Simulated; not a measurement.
Rn46+, 40 electrons, occupied as [Kr] 4d4.

Calculated with a radial shooting solver on a logarithmic mesh with Libxc functionals: scalar-relativistic Kohn-Sham, r2SCAN, spin-polarised, spherical densities, finite nucleus; open shells are filled with parallel spins first (spin-orbit coupling, left out, can overturn this in heavy ions); meta-GGA in the generalised Kohn-Sham scheme; Fermi nuclear charge, rms radius 5.6915 fm.

Energy parts (eV):
part                       energy
total                  -601630.03
kinetic                 695069.28
electron-nucleus      -1414460.14
Hartree                 126714.38
exchange-correlation     -8953.56

Orbitals (lengths in bohr, moments of r in powers of bohr; <r^-3> diverges for s and p1/2; r(90%) holds 90 % of the orbital's charge):
orbital  occ.  eigenvalue (eV)       <r^4>      <r>  <r^-3>  r(90%)
1s up       1        -100915.2   2.787e-07  0.01504       -  0.0277
1s down     1        -100915.2   2.787e-07  0.01504       -  0.0277
2s up       1        -20249.77  0.00003927  0.06322       -  0.0985
2s down     1        -20241.47  0.00003926  0.06321       -  0.0985
2p up       3        -17515.36  0.00003368  0.05797   35880  0.0947
2p down     3        -17508.57  0.00003367  0.05796   35900  0.0947
3s up       1        -6610.109    0.001331   0.1614       -   0.237
3s down     1        -6608.090    0.001326   0.1614       -   0.236
3p up       3        -5829.958    0.001495   0.1637    8734   0.244
3p down     3        -5827.218    0.001489   0.1636    8731   0.244
3d up       5        -5099.382    0.001121   0.1481    1025   0.228
3d down     5        -5093.443    0.001118   0.1481    1024   0.228
4s up       1        -3001.081     0.02025   0.3278       -   0.464
4s down     1        -2982.273     0.02035   0.3281       -   0.464
4p up       3        -2715.111     0.02432   0.3411    2814   0.486
4p down     3        -2696.642     0.02447   0.3415    2803   0.487
4d up       4        -2423.351     0.02523   0.3395   323.6   0.493
4d down     0        -2404.638     0.02537   0.3398   323.7   0.494

The highest occupied level is 4d up at -2423.4 eV. The electron density at the nucleus is 4.094e+06 e/bohr^3 (large components only). The density falls to 0.001 e/bohr^3 at r = 0.92 bohr.

Cost: the run behind this needed 0.14 s (wall time) on one thread (processor not recorded).
